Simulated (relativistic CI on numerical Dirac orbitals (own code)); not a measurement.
# Radial parameters of Mt81+

Method of calculation: Dirac-Coulomb-Breit CI, orbitals from a KLI potential per configuration, QED by a radiative potential, unscaled Slater integrals (own radial code, finite nucleus).

Slater integrals F^k, G^k are unscaled and averaged over j, outside the closed core [Ne] 3s2; ζ comes from projecting the Hamiltonian with its Breit term on Σ l·s of the shell.

- 3p6 3d9 4s: ζ(3d) = 1.3478e+06, G^2(3d,4s) = 117520 cm⁻¹; <r>(3d) = 0.1076, <r^2>(3d) = 0.01346, <r>(4s) = 0.2166, <r^2>(4s) = 0.05319 (bohr units).
- 3p6 3d9 4p: ζ(3d) = 1.3482e+06, F^2(3d,4p) = 331150, G^1(3d,4p) = 106730, G^3(3d,4p) = 108840, ζ(4p) = 4.5576e+06 cm⁻¹; <r>(3d) = 0.1076, <r^2>(3d) = 0.01345, <r>(4p) = 0.2298, <r^2>(4p) = 0.06039 (bohr units).
- 3p6 3d9 4d: ζ(3d) = 1.348e+06, F^2(3d,4d) = 347600, F^4(3d,4d) = 180070, G^0(3d,4d) = 107040, G^2(3d,4d) = 140040, G^4(3d,4d) = 111690, ζ(4d) = 505770 cm⁻¹; <r>(3d) = 0.1076, <r^2>(3d) = 0.01346, <r>(4d) = 0.2292, <r^2>(4d) = 0.06036 (bohr units).

Averages of the first 10 configurations, taken without configuration mixing, which lowers the lowest level and can move excited configurations by several eV; other configurations of the list can lie among them:

```csv
Configuration,Parity,States,Average energy above the lowest level (eV)
3p6 3d10,even,1,0.8
3p6 3d9 4s,even,20,3945.6
3p6 3d9 4p,odd,60,4706.6
3p6 3d9 4d,even,100,5351.0
3p5 3d10 4s,odd,12,5635.4
3p6 3d9 4f,odd,140,5711.7
3p6 3d8 4s2,even,45,7946.5
3p5 3d10 4p,even,36,6397.0
3p6 3d8 4s 4p,odd,540,8697.9
3p6 3d8 4s 4d,even,900,9347.9
```

Time and hardware: the run behind this needed 0.65 s of wall time on one thread (processor not recorded).
